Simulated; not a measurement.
The gradient vanishes at this geometry of [WF4(OH)]+ (point group C3v).

```xyz
7

W     -0.1527    -0.3302     0.0105
F      1.3894    -1.1292    -0.4222
F     -0.6041    -0.1376     1.7317
F     -1.3239     0.1010    -1.2725
F     -0.9154    -1.9751     0.0624
O      0.6003     1.2959    -0.0410
H      1.0063     2.1751    -0.0689
```
Charge +1, spin multiplicity 1.

Q: Is this stationary point a minimum or a saddle point for PBE0/def2-TZVP with def2 ECPs, restricted as run? Give the evidence from the Hessian.

A: Minimum. Vibrational wavenumbers (cm⁻¹): 113, 113, 217, 217, 290, 335 (the lowest ones). Spin–orbit coupling is left out, which matters for heavy atoms.
